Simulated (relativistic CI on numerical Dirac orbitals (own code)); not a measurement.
**Energy levels of Cm16+**

These numbers are calculated, not measured: Dirac-Coulomb-Breit CI, separate exchange-only KLI orbitals for each configuration, QED by a radiative potential, unscaled Slater integrals (own radial code, finite nucleus).

Configuration list (outside the closed core [Kr] 4d10 4f14 5s2): 5p⁶5d¹⁰6s², 5p⁶5d¹⁰6s6p, 5p⁶5d¹⁰6s5f, 5p⁶5d¹⁰6s6d, 5p⁶5d⁹6s²5f, 5p⁶5d¹⁰6s6f, 5p⁶5d¹⁰5f6d, 5p⁶5d¹⁰6p6d, 5p⁶5d¹⁰6s6g, 5p⁶5d¹⁰6s7s, 5p⁶5d¹⁰5f5g, 5p⁶5d¹⁰5g6p, 5p⁶5d¹⁰6s5g, 5p⁶5d⁹6s²5g, 5p⁶5d⁹6s²6p, 5p⁶5d¹⁰6s7p, 5p⁵5d¹⁰6s²5f, 5p⁶5d¹⁰5f6g, 5p⁶5d¹⁰6s7d, 5p⁶5d¹⁰5f², 5p⁶5d⁹5f³, 5p⁶5d¹⁰6p², 5p⁶5d⁹5f6p², 5p⁶5d¹⁰5f6p, 5p⁶5d⁹5f²6p, 5p⁶5d¹⁰6d², 5p⁶5d⁹5f6d², 5p⁶5d¹⁰5g², 5p⁶5d⁹5f5g², 5p⁶5d¹⁰6f², 5p⁶5d⁹5f6f². Double excitations out of closed p, d and f shells are left out; levels of such configurations are missing from the list, as are those of other unlisted configurations, and high levels can miss mixing partners. Some configurations lack a partner that the ground configuration has and come out too high, among them 5p⁶5d⁹6s²5g, 5p⁶5d⁹6s²6p, 5p⁵5d¹⁰6s²5f.

```tsv
No.	Configuration	Term	J	E (eV)	%	Landé g	Lifetime (s)
1	5p⁶5d¹⁰6s²	¹S	0	0.000	99		
2	5p⁶5d¹⁰6s6p	³P°	0	23.278	100		
3	5p⁶5d¹⁰6s6p	³P°	1	25.071	76	1.379	4.42e-10
4	5p⁶5d¹⁰6s5f	³F°	2	25.854	99	0.665	
5	5p⁶5d¹⁰6s5f	³F°	3	26.280	84	1.069	1.12e+00
6	5p⁶5d¹⁰6s5f	³F°	4	27.835	99	1.249	2.96e-02
7	5p⁶5d¹⁰6s5f	¹F°	3	29.039	84	1.011	1.37e-02
8	5p⁶5d¹⁰6s6p	³P°	2	46.612	99	1.500	1.43e-05
9	5p⁶5d¹⁰6s6p	¹P°	1	50.329	74	1.120	1.62e-11
10	5p⁶5d¹⁰5f6p	³G	3	54.968	71	0.829	1.15e-10
11	5p⁶5d¹⁰5f²	³H	4	55.337	77	0.852	3.32e-09
12	5p⁶5d¹⁰5f²	³F	2	55.402	32	0.815	1.81e-10
13	5p⁶5d¹⁰6p²	³P	0	56.484	60		4.67e-11
14	5p⁶5d¹⁰5f²	¹G	4	56.894	21	1.041	2.59e-10
15	5p⁶5d¹⁰5f²	³H	5	57.202	100	1.032	1.37e-02
16	5p⁶5d¹⁰5f²	³F	3	57.267	39	1.147	1.70e-10
17	5p⁶5d¹⁰5f²	³F	2	57.448	57	0.760	2.22e-10
18	5p⁶5d¹⁰5f²	³F	3	58.473	60	1.121	2.35e-10
19	5p⁶5d¹⁰5f²	³H	6	58.683	93	1.153	2.81e-02
20	5p⁶5d¹⁰5f²	³F	4	59.039	37	1.131	2.08e-10
21	5p⁶5d¹⁰5f²	¹G	4	60.009	48	1.112	2.18e-09
22	5p⁶5d¹⁰5f²	¹D	2	60.021	52	1.149	3.30e-09
23	5p⁶5d¹⁰5f²	³P	0	60.589	84		2.18e-10
24	5p⁶5d¹⁰5f²	³P	1	60.873	100	1.500	1.65e-08
25	5p⁶5d¹⁰5f²	¹I	6	61.304	93	1.011	1.25e-02
26	5p⁶5d¹⁰5f²	³P	2	62.323	62	1.303	7.36e-09
27	5p⁶5d¹⁰5f²	¹S	0	66.950	89		4.53e-10
28	5p⁶5d¹⁰5f6p	³F	3	77.332	41	0.972	1.94e-11
29	5p⁶5d¹⁰6p²	¹D	2	77.760	36	1.024	1.86e-11
30	5p⁶5d¹⁰6p²	³P	1	78.118	99	1.491	1.30e-11
31	5p⁶5d¹⁰5f6p	³G	4	78.473	54	1.109	1.98e-11
32	5p⁶5d¹⁰5f6p	³D	2	78.972	36	1.050	2.25e-11
33	5p⁶5d¹⁰5f6p	³D	1	79.492	99	0.506	1.84e-11
34	5p⁶5d¹⁰5f6p	³G	5	80.073	100	1.199	2.04e-11
35	5p⁶5d¹⁰5f6p	³D	3	80.089	49	1.176	1.87e-11
36	5p⁶5d¹⁰5f6p	¹G	4	80.388	59	1.097	2.04e-11
37	5p⁶5d¹⁰5f6p	¹D	2	82.184	56	1.050	2.26e-11
38	5p⁶5d¹⁰6s6d	³D	1	91.775	100	0.498	4.34e-12
39	5p⁶5d¹⁰6s6d	³D	2	92.515	82	1.154	4.37e-12
40	5p⁶5d¹⁰6s6d	³D	3	95.666	100	1.333	6.86e-12
41	5p⁶5d¹⁰6s6d	¹D	2	96.754	51	1.170	8.41e-12
42	5p⁶5d¹⁰6p²	¹D	2	104.199	36	1.181	4.43e-12
43	5p⁶5d¹⁰6p²	¹S	0	105.176	71		8.21e-12
44	5p⁶5d¹⁰6p6d	³F°	2	117.527	74	0.757	1.55e-11
45	5p⁶5d¹⁰5f6d	³F°	2	118.163	63	0.800	8.21e-12
```

Energies count from the lowest computed level; ° marks odd parity; lifetimes are radiative, by E1, M1, E2, M2, E3 decay to levels of this space only; some are left blank where a channel outside the calculation adds to the decay or the decay crosses a small, uncertain gap.

The mean weight of the leading LS term, summed over parents, in these 45 levels is 71 %, and that of the leading jj configuration (from the same eigenvectors) 84 %, so jj coupling describes them better and the LS labels are nominal.

At this charge transitions that keep the count of f electrons are usually good to a few per cent. Terms inside the open d or f shell come out 10 to 20 % too wide with unscaled integrals. Levels that differ in their count of f electrons can be misplaced by several ten thousand cm⁻¹, since the correlation energy of f electrons is missing or only estimated; rates across such gaps can be off by orders of magnitude.

LS names give the leading component of a level, which can be under half, so a name can repeat, a term be missing and a line seem to break the LS rules.

Run time: the calculation behind this needed 11 s on one thread of Intel Xeon 6975P-C (Granite Rapids). The host was shared with other jobs.
